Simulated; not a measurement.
# Nudged elastic band run: ClGe$_{2}$H$_{10}$NSi

Input:

```yaml
crystal:
  periodic: [false, false, false]
  atoms:
    - { symbol: Ge, position_ang: [-0.363347, 0.342758, -0.423161] }
    - { symbol: H, position_ang: [-0.548736, 0.776834, 1.055896] }
    - { symbol: Cl, position_ang: [1.777581, 0.537132, -0.887823] }
    - { symbol: H, position_ang: [-1.060461, 1.388512, -1.342904] }
    - { symbol: Ge, position_ang: [-1.07115, -1.943575, -0.904368] }
    - { symbol: H, position_ang: [-1.955073, -2.485835, 0.251996] }
    - { symbol: H, position_ang: [-1.928684, -1.959067, -2.20297] }
    - { symbol: H, position_ang: [0.153704, -2.865582, -1.106736] }
    - { symbol: "N", position_ang: [0.856231, -1.946933, 1.840372] }
    - { symbol: H, position_ang: [0.263653, -2.775043, 1.967951] }
    - { symbol: Si, position_ang: [2.578537, -2.255664, 1.591802] }
    - { symbol: H, position_ang: [2.757868, -2.897744, 0.244944] }
    - { symbol: H, position_ang: [3.283716, -0.934651, 1.666746] }
    - { symbol: H, position_ang: [3.203247, -3.180003, 2.615348] }
    - { symbol: H, position_ang: [0.635215, -1.279037, 2.587307] }
basis:
  gaussian: { orbitals: def2-SVP }
hamiltonian:
  xc: pbe
neb:
  order_check: false
  images: 9
  f_tol: 0.05
  max_iterations: 60
  final_atoms:
    - { symbol: Ge, position_ang: [0.62785739, -0.86377034, -0.6634618] }
    - { symbol: H, position_ang: [-1.03826429, -1.76479062, 3.33367833] }
    - { symbol: Cl, position_ang: [1.72711347, -1.33537726, -2.52450346] }
    - { symbol: H, position_ang: [0.88291985, 0.64039628, -0.38687416] }
    - { symbol: Ge, position_ang: [-1.67263231, -1.57991163, -1.04957326] }
    - { symbol: H, position_ang: [-2.58797445, -1.12831005, 0.11770405] }
    - { symbol: H, position_ang: [-2.19222415, -0.98536136, -2.38081106] }
    - { symbol: H, position_ang: [-1.68776873, -3.12811681, -1.13861654] }
    - { symbol: "N", position_ang: [1.34702187, -1.78403519, 0.77260439] }
    - { symbol: H, position_ang: [1.08922164, -2.77807336, 0.78665315] }
    - { symbol: Si, position_ang: [2.83352426, -1.37194498, 1.63000823] }
    - { symbol: H, position_ang: [4.08511777, -1.94650401, 1.01389641] }
    - { symbol: H, position_ang: [2.93696618, 0.12716548, 1.62211083] }
    - { symbol: H, position_ang: [2.74026331, -1.88098382, 3.04421817] }
    - { symbol: H, position_ang: [-0.50884081, -1.69828035, 2.77736673] }
  initial_path:
    images:
      - { positions_ang: [[-0.363347, 0.342758, -0.423161], [-0.548736, 0.776834, 1.055896], [1.777581, 0.537132, -0.887823], [-1.060461, 1.388512, -1.342904], [-1.07115, -1.943575, -0.904368], [-1.955073, -2.485835, 0.251996], [-1.928684, -1.959067, -2.20297], [0.153704, -2.865582, -1.106736], [0.856231, -1.946933, 1.840372], [0.263653, -2.775043, 1.967951], [2.578537, -2.255664, 1.591802], [2.757868, -2.897744, 0.244944], [3.283716, -0.934651, 1.666746], [3.203247, -3.180003, 2.615348], [0.635215, -1.279037, 2.587307]] }
      - { positions_ang: [[-0.29740581, 0.27128083, -0.33896969], [-0.44347272, 0.62008882, 1.22426613], [1.83305758, 0.43524682, -0.86106471], [-1.00715488, 1.35719997, -1.1781238], [-1.08212223, -1.954918, -0.88087207], [-1.92426632, -2.53366844, 0.28267275], [-1.98339202, -1.89104679, -2.12939835], [0.10661201, -2.88087477, -1.17313643], [0.85186495, -1.94210865, 1.61176882], [0.27435978, -2.78663508, 1.68054328], [2.55032152, -2.19084242, 1.58527083], [2.80345043, -2.97513776, 0.50689862], [3.29939041, -0.95377577, 1.50893643], [3.01304513, -2.8413485, 2.67975128], [0.58801315, -1.21135827, 2.43585692]] }
      - { positions_ang: [[-0.23146462, 0.19980366, -0.25477839], [-0.33820944, 0.46334364, 1.39263626], [1.88853416, 0.33336164, -0.83430642], [-0.95384876, 1.32588793, -1.01334359], [-1.09309445, -1.966261, -0.85737615], [-1.89345965, -2.58150188, 0.3133495], [-2.03810003, -1.82302657, -2.05582671], [0.05952002, -2.89616753, -1.23953686], [0.8474989, -1.93728429, 1.38316564], [0.28506656, -2.79822716, 1.39313556], [2.52210605, -2.12602083, 1.57873967], [2.84903287, -3.05253152, 0.76885324], [3.31506482, -0.97290055, 1.35112685], [2.82284327, -2.502694, 2.74415457], [0.54081131, -1.14367954, 2.28440683]] }
      - { positions_ang: [[-0.16552343, 0.1283265, -0.17058708], [-0.23294615, 0.30659846, 1.56100638], [1.94401074, 0.23147646, -0.80754813], [-0.90054264, 1.2945759, -0.84856339], [-1.10406668, -1.97760399, -0.83388022], [-1.86265297, -2.62933533, 0.34402625], [-2.09280805, -1.75500636, -1.98225506], [0.01242803, -2.9114603, -1.30593728], [0.84313285, -1.93245994, 1.15456246], [0.29577334, -2.80981925, 1.10572784], [2.49389057, -2.06119925, 1.5722085], [2.8946153, -3.12992529, 1.03080786], [3.33073923, -0.99202532, 1.19331728], [2.6326414, -2.1640395, 2.80855785], [0.49360946, -1.07600081, 2.13295675]] }
      - { positions_ang: [[-0.09958224, 0.05684933, -0.08639578], [-0.12768287, 0.14985328, 1.72937651], [1.99948731, 0.12959128, -0.78078984], [-0.84723652, 1.26326387, -0.68378319], [-1.1150389, -1.98894699, -0.81038429], [-1.8318463, -2.67716877, 0.374703], [-2.14751606, -1.68698614, -1.90868341], [-0.03466396, -2.92675306, -1.37233771], [0.83876679, -1.92763558, 0.92595928], [0.30648011, -2.82141133, 0.81832012], [2.4656751, -1.99637766, 1.56567733], [2.94019774, -3.20731905, 1.29276248], [3.34641364, -1.0111501, 1.03550771], [2.44243954, -1.825385, 2.87296114], [0.44640762, -1.00832208, 1.98150666]] }
      - { positions_ang: [[-0.03364105, -0.01462784, -0.00220447], [-0.02241959, -0.0068919, 1.89774664], [2.05496389, 0.0277061, -0.75403155], [-0.7939304, 1.23195183, -0.51900299], [-1.12601113, -2.00028999, -0.78688837], [-1.80103962, -2.72500221, 0.40537975], [-2.20222408, -1.61896593, -1.83511177], [-0.08175595, -2.94204583, -1.43873814], [0.83440074, -1.92281123, 0.6973561], [0.31718689, -2.83300341, 0.5309124], [2.43745962, -1.93155608, 1.55914616], [2.98578017, -3.28471281, 1.55471709], [3.36208805, -1.03027487, 0.87769813], [2.25223767, -1.4867305, 2.93736442], [0.39920577, -0.94064334, 1.83005658]] }
      - { positions_ang: [[0.09865864, -0.18445634, -0.13445594], [-0.22558853, -0.35847164, 2.18493298], [1.98939381, -0.24491057, -1.10812593], [-0.45856035, 1.11364072, -0.49257722], [-1.23533536, -1.91621432, -0.83942535], [-1.95842659, -2.40566378, 0.34784461], [-2.20022409, -1.49224501, -1.94425163], [-0.40295851, -2.97926002, -1.37871382], [0.93692497, -1.89505602, 0.71240576], [0.47159384, -2.8220174, 0.58206055], [2.51667255, -1.81963386, 1.57331858], [3.20564769, -3.01707105, 1.44655296], [3.27706368, -0.7987868, 1.02658067], [2.3498428, -1.56558116, 2.95873517], [0.21759645, -1.09217074, 2.01951861]] }
      - { positions_ang: [[0.23095832, -0.35428484, -0.2667074], [-0.42875747, -0.71005139, 2.47211932], [1.92382372, -0.51752724, -1.46222032], [-0.1231903, 0.99532961, -0.46615146], [-1.3446596, -1.83213864, -0.89196232], [-2.11581356, -2.08632535, 0.29030947], [-2.19822411, -1.3655241, -2.05339149], [-0.72416106, -3.01647422, -1.3186895], [1.03944919, -1.86730081, 0.72745542], [0.62600079, -2.81103139, 0.6332087], [2.59588548, -1.70771164, 1.58749099], [3.42551521, -2.74942929, 1.33838882], [3.19203931, -0.56729873, 1.17546321], [2.44744793, -1.64443183, 2.98010592], [0.03598714, -1.24369815, 2.20898064]] }
      - { positions_ang: [[0.36325801, -0.52411334, -0.39895887], [-0.63192641, -1.06163113, 2.75930565], [1.85825364, -0.79014391, -1.8163147], [0.21217975, 0.8770185, -0.43972569], [-1.45398384, -1.74806297, -0.9444993], [-2.27320052, -1.76698691, 0.23277433], [-2.19622412, -1.23880319, -2.16253135], [-1.04536362, -3.05368841, -1.25866518], [1.14197342, -1.8395456, 0.74250508], [0.78040774, -2.80004538, 0.68435685], [2.67509841, -1.59578942, 1.6016634], [3.64538273, -2.48178753, 1.23022469], [3.10701493, -0.33581066, 1.32434575], [2.54505306, -1.72328249, 3.00147667], [-0.14562218, -1.39522555, 2.39844267]] }
      - { positions_ang: [[0.4955577, -0.69394184, -0.53121034], [-0.83509535, -1.41321088, 3.04649199], [1.79268355, -1.06276059, -2.17040908], [0.5475498, 0.75870739, -0.41329993], [-1.56330807, -1.6639873, -0.99703628], [-2.43058749, -1.44764848, 0.17523919], [-2.19422414, -1.11208227, -2.27167121], [-1.36656618, -3.09090261, -1.19864086], [1.24449764, -1.8117904, 0.75755473], [0.93481469, -2.78905937, 0.735505], [2.75431133, -1.4838672, 1.61583582], [3.86525025, -2.21414577, 1.12206055], [3.02199056, -0.10432259, 1.47322829], [2.64265818, -1.80213316, 3.02284742], [-0.3272315, -1.54675295, 2.5879047]] }
      - { positions_ang: [[0.62785739, -0.86377034, -0.6634618], [-1.03826429, -1.76479062, 3.33367833], [1.72711347, -1.33537726, -2.52450346], [0.88291985, 0.64039628, -0.38687416], [-1.67263231, -1.57991163, -1.04957326], [-2.58797445, -1.12831005, 0.11770405], [-2.19222415, -0.98536136, -2.38081106], [-1.68776873, -3.12811681, -1.13861654], [1.34702187, -1.78403519, 0.77260439], [1.08922164, -2.77807336, 0.78665315], [2.83352426, -1.37194498, 1.63000823], [4.08511777, -1.94650401, 1.01389641], [2.93696618, 0.12716548, 1.62211083], [2.74026331, -1.88098382, 3.04421817], [-0.50884081, -1.69828035, 2.77736673]] }
```

Command:

```bash
$ dft run input.yaml --threads 4 --pin off --max-ram 5120MiB --backend cpu --events-out ev --progress --plain --runs-dir out
```

Output, in part (warnings, iteration lines, the closing report on the highest movable image, with atoms numbered from 0):

```
NEB end point (image 0): max|allowed force component| = 1.791e-2 eV/Å (the criterion of neb.relax_end_points is 1.000e-2)
NEB end point (image 10): max|allowed force component| = 2.399e-2 eV/Å (the criterion of neb.relax_end_points is 1.000e-2)
NEB iter   1: max|band force component| = 7.940e0 eV/Å  barrier→ = 4.6943 eV  barrier← = 4.5829 eV  Δτ_max = 0.2000 Å  (323 SCF iters)
NEB iter   2: max|band force component| = 3.570e0 eV/Å  barrier→ = 3.0677 eV  barrier← = 2.9562 eV  Δτ_max = 0.2000 Å  (301 SCF iters)
NEB iter   3: max|band force component| = 5.830e0 eV/Å  barrier→ = 2.5056 eV  barrier← = 2.3942 eV  Δτ_max = 0.1011 Å  (286 SCF iters)
NEB iter   4: max|band force component| = 9.406e-1 eV/Å  barrier→ = 2.3185 eV  barrier← = 2.2070 eV  Δτ_max = 0.2000 Å  (261 SCF iters)
NEB iter   5: max|band force component| = 8.751e-1 eV/Å  barrier→ = 2.0970 eV  barrier← = 1.9856 eV  Δτ_max = 0.2000 Å  (261 SCF iters)
NEB iter   6: max|band force component| = 6.255e-1 eV/Å  barrier→ = 1.9236 eV  barrier← = 1.8121 eV  Δτ_max = 0.1371 Å  (258 SCF iters)
NEB iter   7: max|band force component| = 4.671e-1 eV/Å  barrier→ = 1.9900 eV  barrier← = 1.8786 eV  CI = image 5  Δτ_max = 0.2000 Å  (260 SCF iters)
NEB iter   8: max|band force component| = 4.254e-1 eV/Å  barrier→ = 1.9127 eV  barrier← = 1.8012 eV  CI = image 5  Δτ_max = 0.2000 Å  (267 SCF iters)
NEB iter   9: max|band force component| = 3.867e-1 eV/Å  barrier→ = 1.8253 eV  barrier← = 1.7138 eV  CI = image 5  Δτ_max = 0.1001 Å  (258 SCF iters)
NEB iter  10: max|band force component| = 3.782e-1 eV/Å  barrier→ = 1.7798 eV  barrier← = 1.6683 eV  CI = image 5  Δτ_max = 0.1009 Å  (260 SCF iters)
NEB iter  11: max|band force component| = 4.594e-1 eV/Å  barrier→ = 1.7402 eV  barrier← = 1.6287 eV  CI = image 5  Δτ_max = 0.0504 Å  (262 SCF iters)
NEB iter  12: max|band force component| = 3.023e-1 eV/Å  barrier→ = 1.7207 eV  barrier← = 1.6092 eV  CI = image 5  Δτ_max = 0.0502 Å  (266 SCF iters)
NEB iter  13: max|band force component| = 2.491e-1 eV/Å  barrier→ = 1.7038 eV  barrier← = 1.5923 eV  CI = image 5  Δτ_max = 0.1008 Å  (267 SCF iters)
NEB iter  14: max|band force component| = 2.564e-1 eV/Å  barrier→ = 1.6730 eV  barrier← = 1.5615 eV  CI = image 5  Δτ_max = 0.1006 Å  (260 SCF iters)
NEB iter  15: max|band force component| = 1.843e-1 eV/Å  barrier→ = 1.6536 eV  barrier← = 1.5421 eV  CI = image 5  Δτ_max = 0.1000 Å  (263 SCF iters)
NEB iter  16: max|band force component| = 1.627e-1 eV/Å  barrier→ = 1.6372 eV  barrier← = 1.5257 eV  CI = image 5  Δτ_max = 0.0999 Å  (255 SCF iters)
NEB iter  17: max|band force component| = 2.169e-1 eV/Å  barrier→ = 1.6296 eV  barrier← = 1.5181 eV  CI = image 5  Δτ_max = 0.0501 Å  (254 SCF iters)
NEB iter  18: max|band force component| = 1.862e-1 eV/Å  barrier→ = 1.6249 eV  barrier← = 1.5134 eV  CI = image 5  Δτ_max = 0.0500 Å  (256 SCF iters)
NEB iter  19: max|band force component| = 1.677e-1 eV/Å  barrier→ = 1.6200 eV  barrier← = 1.5086 eV  CI = image 5  Δτ_max = 0.0501 Å  (255 SCF iters)
NEB iter  20: max|band force component| = 1.320e-1 eV/Å  barrier→ = 1.6151 eV  barrier← = 1.5036 eV  CI = image 5  Δτ_max = 0.0501 Å  (254 SCF iters)
NEB iter  21: max|band force component| = 1.462e-1 eV/Å  barrier→ = 1.6105 eV  barrier← = 1.4990 eV  CI = image 5  Δτ_max = 0.0252 Å  (248 SCF iters)
NEB iter  22: max|band force component| = 1.531e-1 eV/Å  barrier→ = 1.6083 eV  barrier← = 1.4968 eV  CI = image 5  Δτ_max = 0.0125 Å  (237 SCF iters)
NEB iter  23: max|band force component| = 1.315e-1 eV/Å  barrier→ = 1.6072 eV  barrier← = 1.4957 eV  CI = image 5  Δτ_max = 0.0125 Å  (243 SCF iters)
NEB iter  24: max|band force component| = 7.195e-2 eV/Å  barrier→ = 1.6061 eV  barrier← = 1.4946 eV  CI = image 5  Δτ_max = 0.0250 Å  (245 SCF iters)
NEB iter  25: max|band force component| = 9.193e-2 eV/Å  barrier→ = 1.6039 eV  barrier← = 1.4924 eV  CI = image 5  Δτ_max = 0.0125 Å  (252 SCF iters)
NEB iter  26: max|band force component| = 7.146e-2 eV/Å  barrier→ = 1.6028 eV  barrier← = 1.4913 eV  CI = image 5  Δτ_max = 0.0125 Å  (238 SCF iters)
NEB iter  27: max|band force component| = 4.994e-2 eV/Å  barrier→ = 1.6017 eV  barrier← = 1.4902 eV  CI = image 5  Δτ_max = 0.0125 Å  (232 SCF iters)
NEB iter  28: max|band force component| = 4.691e-2 eV/Å  barrier→ = 1.6006 eV  barrier← = 1.4891 eV  CI = image 5  Δτ_max = 0.0250 Å  (22 SCF iters)
NEB iter  29: max|band force component| = 4.605e-2 eV/Å  barrier→ = 1.5985 eV  barrier← = 1.4870 eV  CI = image 5  Δτ_max = 0.0500 Å  (31 SCF iters)
NEB iter  30: max|band force component| = 8.329e-2 eV/Å  barrier→ = 1.5942 eV  barrier← = 1.4828 eV  CI = image 5  Δτ_max = 0.1000 Å  (30 SCF iters)
NEB iter  31: max|band force component| = 1.183e-1 eV/Å  barrier→ = 1.5861 eV  barrier← = 1.4747 eV  CI = image 5  Δτ_max = 0.1001 Å  (246 SCF iters)
NEB iter  32: max|band force component| = 1.303e-1 eV/Å  barrier→ = 1.5788 eV  barrier← = 1.4674 eV  CI = image 5  Δτ_max = 0.0501 Å  (243 SCF iters)
NEB iter  33: max|band force component| = 1.284e-1 eV/Å  barrier→ = 1.5755 eV  barrier← = 1.4640 eV  CI = image 5  Δτ_max = 0.0501 Å  (247 SCF iters)
NEB iter  34: max|band force component| = 1.451e-1 eV/Å  barrier→ = 1.5728 eV  barrier← = 1.4613 eV  CI = image 5  Δτ_max = 0.0250 Å  (247 SCF iters)
NEB iter  35: max|band force component| = 1.272e-1 eV/Å  barrier→ = 1.5711 eV  barrier← = 1.4596 eV  CI = image 5  Δτ_max = 0.0250 Å  (254 SCF iters)
NEB iter  36: max|band force component| = 1.235e-1 eV/Å  barrier→ = 1.5698 eV  barrier← = 1.4583 eV  CI = image 5  Δτ_max = 0.0250 Å  (262 SCF iters)
NEB iter  37: max|band force component| = 1.200e-1 eV/Å  barrier→ = 1.5686 eV  barrier← = 1.4571 eV  CI = image 5  Δτ_max = 0.0501 Å  (254 SCF iters)
NEB iter  38: max|band force component| = 1.080e-1 eV/Å  barrier→ = 1.5665 eV  barrier← = 1.4551 eV  CI = image 5  Δτ_max = 0.0998 Å  (247 SCF iters)
NEB iter  39: max|band force component| = 5.690e-2 eV/Å  barrier→ = 1.5648 eV  barrier← = 1.4533 eV  CI = image 5  Δτ_max = 0.0662 Å  (243 SCF iters)
NEB iter  40: max|band force component| = 5.368e-2 eV/Å  barrier→ = 1.5638 eV  barrier← = 1.4523 eV  CI = image 5  Δτ_max = 0.0590 Å  (248 SCF iters)
NEB iter  41: max|band force component| = 1.015e-1 eV/Å  barrier→ = 1.5631 eV  barrier← = 1.4516 eV  CI = image 5  Δτ_max = 0.0295 Å  (255 SCF iters)
NEB iter  42: max|band force component| = 5.471e-2 eV/Å  barrier→ = 1.5627 eV  barrier← = 1.4512 eV  CI = image 5  Δτ_max = 0.0295 Å  (251 SCF iters)
NEB iter  43: max|band force component| = 5.107e-2 eV/Å  barrier→ = 1.5623 eV  barrier← = 1.4508 eV  CI = image 5  Δτ_max = 0.0290 Å  (251 SCF iters)
NEB iter  44: max|band force component| = 3.601e-2 eV/Å  barrier→ = 1.5620 eV  barrier← = 1.4505 eV  CI = image 5  Δτ_max = 0.0000 Å  (514 SCF iters)
Total energy: -135038.89911134 eV, -4962.5880096884 hartree
Atom 0 at     0.136669    -0.770780     0.010519 Å, force     0.012487     0.011287     0.001268 eV/Å
Atom 1 at    -0.880524    -0.837770     1.679001 Å, force    -0.003493    -0.013014    -0.000484 eV/Å
Atom 2 at     1.778875    -1.086330    -1.564747 Å, force    -0.003720     0.000814     0.002069 eV/Å
Atom 3 at     0.321902     0.740104     0.280933 Å, force     0.000873     0.001285    -0.004243 eV/Å
Atom 4 at    -1.680735    -1.851707    -1.206550 Å, force    -0.000673     0.000558     0.006331 eV/Å
Atom 5 at    -3.049721    -1.575678    -0.534594 Å, force     0.000041     0.001608    -0.001753 eV/Å
Atom 6 at    -1.680575    -1.370579    -2.678436 Å, force     0.002989    -0.001356     0.000846 eV/Å
Atom 7 at    -1.381362    -3.373778    -1.162534 Å, force    -0.002478    -0.002518     0.002022 eV/Å
Atom 8 at     1.136999    -1.793605     1.432727 Å, force    -0.013395    -0.008236    -0.007520 eV/Å
Atom 9 at     0.954738    -2.801846     1.302040 Å, force     0.006233    -0.001017    -0.001952 eV/Å
Atom 10 at     2.875126    -1.436290     1.772158 Å, force    -0.007395     0.001437     0.000213 eV/Å
Atom 11 at     3.786373    -2.113836     0.794062 Å, force     0.001680    -0.000402     0.000588 eV/Å
Atom 12 at     3.016410     0.053624     1.717515 Å, force    -0.000148    -0.000577    -0.000006 eV/Å
Atom 13 at     3.169752    -1.933733     3.160234 Å, force    -0.001209     0.000778    -0.000296 eV/Å
Atom 14 at     0.078375    -1.325694     1.952071 Å, force     0.008210     0.009352     0.002915 eV/Å
Dipole moment:    -0.086457    -0.260636     0.359308 e Å
```

The forces met the threshold. The band force fell under the threshold earlier too, but the program's further tests of the path sent the band on. A vibrational analysis at the climbing image gives one clearly imaginary mode, 1281i cm⁻¹: a first-order saddle point. The orbitals stay closed-shell, which can raise the energy where a bond breaks towards radicals; this wasn't checked here.

Final band (atoms are numbered from 1 in the order of the input):

```json
{"image": "0", "path coordinate (Å)": "0.00", "energy (eV)": "0.00", "Ge1–H2 (Å)": "1.55", "N9–H15 (Å)": "1.03", "Ge1–N9 (Å)": "3.44"}
{"image": "1", "path coordinate (Å)": "1.63", "energy (eV)": "0.00", "Ge1–H2 (Å)": "1.55", "N9–H15 (Å)": "1.03", "Ge1–N9 (Å)": "3.47"}
{"image": "2", "path coordinate (Å)": "3.26", "energy (eV)": "0.03", "Ge1–H2 (Å)": "1.55", "N9–H15 (Å)": "1.03", "Ge1–N9 (Å)": "3.50"}
{"image": "3", "path coordinate (Å)": "4.89", "energy (eV)": "0.08", "Ge1–H2 (Å)": "1.55", "N9–H15 (Å)": "1.02", "Ge1–N9 (Å)": "3.54"}
{"image": "4", "path coordinate (Å)": "6.52", "energy (eV)": "0.57", "Ge1–H2 (Å)": "1.56", "N9–H15 (Å)": "1.02", "Ge1–N9 (Å)": "3.14"}
{"image": "5", "path coordinate (Å)": "8.15", "energy (eV)": "1.56", "Ge1–H2 (Å)": "1.96", "N9–H15 (Å)": "1.27", "Ge1–N9 (Å)": "2.02"}
{"image": "6", "path coordinate (Å)": "8.96", "energy (eV)": "0.51", "Ge1–H2 (Å)": "2.57", "N9–H15 (Å)": "1.95", "Ge1–N9 (Å)": "1.88"}
{"image": "7", "path coordinate (Å)": "9.77", "energy (eV)": "0.19", "Ge1–H2 (Å)": "3.26", "N9–H15 (Å)": "2.44", "Ge1–N9 (Å)": "1.86"}
{"image": "8", "path coordinate (Å)": "10.58", "energy (eV)": "0.13", "Ge1–H2 (Å)": "3.82", "N9–H15 (Å)": "2.72", "Ge1–N9 (Å)": "1.85"}
{"image": "9", "path coordinate (Å)": "11.39", "energy (eV)": "0.12", "Ge1–H2 (Å)": "4.19", "N9–H15 (Å)": "2.75", "Ge1–N9 (Å)": "1.85"}
{"image": "10", "path coordinate (Å)": "12.20", "energy (eV)": "0.11", "Ge1–H2 (Å)": "4.42", "N9–H15 (Å)": "2.73", "Ge1–N9 (Å)": "1.85"}
```

The run took 6.3 min on 4 threads of AMD EPYC 9R45 96-Core Processor (Zen 5), on a shared host, peak memory 0.32 GiB.
